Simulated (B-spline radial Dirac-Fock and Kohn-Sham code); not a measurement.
**What relativity does to the binding energies of Hs⁸⁰⁺**

System: hassium as Hs⁸⁰⁺ in the configuration [Ar] 3d10 (predicted ground configuration).

Both columns are ΔSCF binding energies of the configuration average from a B-spline atomic structure program: non-relativistic Hartree-Fock with a point nucleus, and Dirac-Fock with a finite nucleus and the Coulomb interaction alone, averaged over the two j levels with weights 2j+1.

```
shell  Hartree-Fock (eV)  Dirac-Fock (eV)  shift (eV)  shift (%)
   1s           146728.3         180517.8   +33789.49     +23.03
   2s            31118.2          40958.6    +9840.47     +31.62
   2p            30426.5          34025.5    +3598.97     +11.83
   3s            12137.8          14966.3    +2828.54     +23.30
   3p            11809.8          13017.9    +1208.09     +10.23
   3d            11226.6          11370.9     +144.29      +1.29
```

Relativity binds 1s, 2s, 2p, 3s, 3p, 3d more strongly, among those listed most of all 2s in relative terms.

Values without a named source are computed, but for edge energies of neutral atoms, which are taken from tables.
